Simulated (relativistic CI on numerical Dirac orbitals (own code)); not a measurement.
**Np7+: q coefficients**

Calculated at this level of theory: Dirac-Coulomb-Breit CI, KLI orbitals optimised for each configuration, derivatives by finite differences, unscaled Slater integrals, QED left out (own radial code, finite nucleus).

Configurations in the expansion (outside the closed core [Xe] 4f14 5d10): 5f 6s2 6p5, 6s2 6p6, 5f2 6s2 6p4, 5f 6s 6p6, 6s2 6p5 6d, 5f 6s2 6p4 6d, 6s2 6p5 7s, 5f 6s 6p5 6d. Levels of other configurations are missing.

With x = (α/α₀)² − 1 an excitation energy changes as ω = ω₀ + qx; K = 2q/ω₀ is the relative enhancement. Terms are leading LS components, so labels can repeat.

Lowest level 6s2 6p6 1S_0.

| Level | ω₀ (cm⁻¹) | q (cm⁻¹) | K |
| --- | --- | --- | --- |
| 5f 6s2 6p5 3D_1 | 65339.5 | 66260 | 2.03 |
| 5f 6s2 6p5 3D_2 | 71897.1 | 69180 | 1.92 |
| 5f 6s2 6p5 3G_4 | 74106.2 | 67300 | 1.82 |
| 5f 6s2 6p5 3F_3 | 78791.3 | 69390 | 1.76 |
| 5f 6s2 6p5 3G_5 | 79917.0 | 73030 | 1.83 |
| 5f 6s2 6p5 1F_3 | 83521.4 | 75510 | 1.81 |
| 5f 6s2 6p5 3F_4 | 90357.9 | 76160 | 1.69 |
| 5f 6s2 6p5 1D_2 | 94160.4 | 76220 | 1.62 |
| 5f2 6s2 6p4 5G_2 | 146063.9 | 128200 | 1.76 |
| 5f2 6s2 6p4 5H_4 | 146101.1 | 130000 | 1.78 |
| 5f2 6s2 6p4 5G_3 | 146600.2 | 133300 | 1.82 |
| 5f2 6s2 6p4 5D_0 | 147755.5 | 129300 | 1.75 |
| 5f2 6s2 6p4 5H_5 | 148659.8 | 132000 | 1.78 |
| 5f2 6s2 6p4 5D_1 | 151211.7 | 132000 | 1.75 |
| 5f2 6s2 6p4 5H_6 | 152964.6 | 134200 | 1.76 |
| 5f2 6s2 6p4 5D_2 | 153775.7 | 133900 | 1.74 |
| 5f2 6s2 6p4 5G_4 | 154914.2 | 132400 | 1.71 |
| 5f2 6s2 6p4 5D_3 | 155746.4 | 134500 | 1.73 |
| 5f2 6s2 6p4 3H_6 | 157869.4 | 129900 | 1.65 |
| 5f2 6s2 6p4 5I_7 | 158611.4 | 136800 | 1.72 |
| 5f2 6s2 6p4 3G_4 | 159593.3 | 136800 | 1.71 |
| 5f2 6s2 6p4 5G_5 | 159620.4 | 136100 | 1.71 |
| 5f2 6s2 6p4 3G_5 | 160516.3 | 131700 | 1.64 |

At this charge configurations can still be misplaced by up to about 7 % of their energy. Levels and lines within the n = 5 or 6 shells can be off by up to 10 % or somewhat more, and those that change n by about 2 %, since core polarisation is missing. Levels that differ in their count of f electrons can be misplaced by several ten thousand cm⁻¹, since the correlation energy of f electrons is missing or only estimated; rates across such gaps can be off by orders of magnitude.
